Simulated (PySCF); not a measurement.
Cards and structures have been mixed up. Pair them.

Structures:
1. `C1CC1=CC1CCC1`
2. `n1ccc(O)cc1Cl`
3. `C=CN([SiH3])[SiH3]`
4. `Cl[Te]Cl`

Card P (geometry GFN2-xTB):
- Rotational constants A, B, C: 3.685, 1.226, 0.920 GHz
- Static isotropic polarisability (PBE0/def2-SVPD): 82.0 au
- Isotropic shieldings of nuclei other than C and H, by class (GIAO PBE0/pcSseg-1): -62 (1 N), 200 (1 O), 646 (1 Cl) ppm
- Lowest triplet excitation (Tamm–Dancoff) (TDA PBE0/def2-SVPD): 4.16 eV
- Point group: Cs
- 13C chemical shifts (computed TMS as zero) by class (GIAO PBE0/pcSseg-1): 171.0 (1 C), 164.8 (1 C), 155.5 (1 C), 115.8 (1 C), 112.0 (1 C) ppm

Card Q (geometry PBE0-D3(BJ)/def2-SVP):
* Rotational constants A, B, C: 4.705, 2.265, 1.529 GHz
* Static isotropic polarisability (CAM-B3LYP/def2-SVPD): 69.0 au
* Strongest line among the 10 lowest singlet transitions (TDDFT CAM-B3LYP/def2-SVPD): S10 at 6.32 eV (196 nm, f = 0.127)
* Lowest singlet excitation (TDDFT CAM-B3LYP/def2-SVPD): 2.27 eV (545 nm, f = 0.000)
* Vertical ionisation energy (ΔSCF CAM-B3LYP/def2-SVPD): 9.08 eV
* Lowest triplet excitation (Tamm–Dancoff) (TDA CAM-B3LYP/def2-SVPD): 1.64 eV
* Dipole moment (CAM-B3LYP/def2-SVPD): 2.22 D

Card R (geometry GFN2-xTB):
* Rotational constants A, B, C: 3.776, 2.529, 1.570 GHz
* Static isotropic polarisability (wB97X-D/def2-SVPD): 85.0 au
* Dipole moment (wB97X-D/def2-SVPD): 0.64 D
* Lowest singlet excitation (TDDFT wB97X-D/def2-SVPD): 5.78 eV (215 nm, f = 0.003)
* Strongest line among the 8 lowest singlet transitions (TDDFT wB97X-D/def2-SVPD): S2 at 6.14 eV (202 nm, f = 0.275)

Card S (geometry GFN2-xTB):
- Rotational constants A, B, C: 6.474, 0.943, 0.929 GHz
- Static isotropic polarisability (PBE0/def2-SVPD): 94.2 au
- HOMO energy (PBE0/def2-SVPD): -6.92 eV
- Lowest singlet excitation (TDDFT PBE0/def2-SVPD): 6.60 eV (188 nm, f = 0.000)
- Point group: Cs
- Dipole moment (PBE0/def2-SVPD): 0.23 D

All species are isolated and taken at one optimised geometry (atoms past krypton carry core potentials, spin–orbit coupling is left out). Electronic properties by PySCF. NMR classes are plain means over equivalent atoms (diastereotopic ones count apart unless rotation or inversion swaps them), as if these changed places fast.

**Question.** Which card belongs to which structure?

**Answer.** P = 2, Q = 4, R = 3, S = 1. What ties each card to its structure:
- 1 (card S), C8H12, monoisotopic mass 108.1 u, 8 heavy atoms: an asymmetric top with C = 0.929 GHz; polarisability 94.2 au for 60 electrons; dipole 0.23 D.
- 2 (card P), C5H4ClNO, monoisotopic mass 129.0 u, 8 heavy atoms: 5 C in 5 classes; the least shielded carbon (171.0 ppm) is an aromatic carbon bearing oxygen; an asymmetric top with C = 0.920 GHz, the lowest such constant on the cards; polarisability 82.0 au for 66 electrons.
- 3 (card R), C2H9NSi2, monoisotopic mass 103.0 u, 5 heavy atoms: an asymmetric top with C = 1.570 GHz, the highest such constant on the cards; polarisability 85.0 au for 56 electrons; dipole 0.64 D.
- 4 (card Q), TeCl2, monoisotopic mass 199.8 u, 3 heavy atoms: an asymmetric top with C = 1.529 GHz; polarisability 69.0 au for 86 electrons; dipole 2.22 D.

Wall times: PBE0-D3(BJ)/def2-SVP geometry optimisation (3 atoms), 9.4 s; TDDFT CAM-B3LYP/def2-SVPD (3 atoms), 18 s; TDDFT wB97X-D/def2-SVPD (14 atoms), 22 s; PBE0/pcSseg-1 NMR shielding (12 atoms), 22 s; TDDFT PBE0/def2-SVPD (2 runs, 12 to 20 atoms), 35 to 54 s each. They ran on one thread of Arm Neoverse V1 or Arm Neoverse V2 (where recorded). Each time covers all that its run computed. Some hosts were shared with other jobs, which can slow a run.
